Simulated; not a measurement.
The protactinium ion Pa10+, configuration [Hg] 6p1.

All-electron calculation, scalar-relativistic Kohn-Sham, LDA (Slater exchange, VWN5 correlation), spin-polarised, spherical densities, finite nucleus; open shells are filled with parallel spins first (spin-orbit coupling, left out, can overturn this in heavy ions); Fermi nuclear charge, rms radius 5.6995 fm. Program: a radial shooting solver on a logarithmic mesh with Libxc functionals.

Energy parts (eV):
part                       energy
total                  -738894.01
kinetic                 863863.88
electron-nucleus      -1854963.48
Hartree                 264288.22
exchange-correlation    -12082.63

Orbitals (lengths in bohr, moments of r in powers of bohr; r(90%) holds 90 % of the orbital's charge):
orbital  occ.  eigenvalue (eV)      <r>   <1/r>  r(90%)
1s up       1        -112946.5  0.01389   120.1  0.0257
1s down     1        -112946.4  0.01389   120.1  0.0257
2s up       1        -21148.59  0.05831   28.31  0.0910
2s down     1        -21148.56  0.05831   28.31  0.0910
2p up       3        -17678.72  0.05414   23.81  0.0885
2p down     3        -17678.67  0.05414   23.81  0.0885
3s up       1        -5424.428   0.1504   10.45   0.221
3s down     1        -5424.386   0.1504   10.45   0.221
3p up       3        -4457.905   0.1543   9.178   0.231
3p down     3        -4457.859   0.1543   9.178   0.231
3d up       5        -3600.655   0.1403   8.529   0.217
3d down     5        -3600.612   0.1403   8.529   0.217
4s up       1        -1475.089   0.3261   4.559   0.466
4s down     1        -1475.026   0.3261   4.559   0.466
4p up       3        -1158.814   0.3507   4.023   0.506
4p down     3        -1158.746   0.3507   4.023   0.506
4d up       5        -834.5750   0.3641   3.635   0.539
4d down     5        -834.5018   0.3641   3.635   0.539
4f up       7        -489.0075   0.3616   3.291   0.561
4f down     7        -488.9324   0.3616   3.292   0.561
5s up       1        -431.6823   0.6788   2.058   0.958
5s down     1        -431.5233   0.6788   2.058   0.957
5p up       3        -333.3197   0.7611   1.785    1.08
5p down     3        -333.1342   0.7607   1.785    1.08
5d up       5        -227.6591   0.8836   1.495    1.28
5d down     5        -227.3605   0.8821   1.497    1.27
5f up       0        -128.5748    1.167   1.094    1.74
5f down     0        -127.8852    1.161   1.100    1.73
6s up       1        -168.7982    1.369  0.9731    1.90
6s down     1        -167.7175    1.366  0.9766    1.90
6p up       1        -138.6280    1.554  0.8469    2.16
6p down     0        -137.3793    1.553  0.8484    2.16
7s up       0         -89.9303    2.375  0.5634    3.26
7s down     0         -89.2050    2.388  0.5588    3.28

The highest occupied level is 6p up at -138.63 eV. The electron density at the nucleus is 6.271e+06 e/bohr^3 (large components only). Spin moment in Bohr magnetons: 1. For comparison, the ionisation energy in NIST's Atomic Spectra Database is 153 eV (theoretical). In exact Kohn-Sham theory the highest level is minus the ionisation energy, but local and semilocal functionals leave it too shallow, through self-interaction and a potential that decays too fast; potentials with the right tail come closer.

Run time: the run behind this took 0.29 s on one thread (processor not recorded).
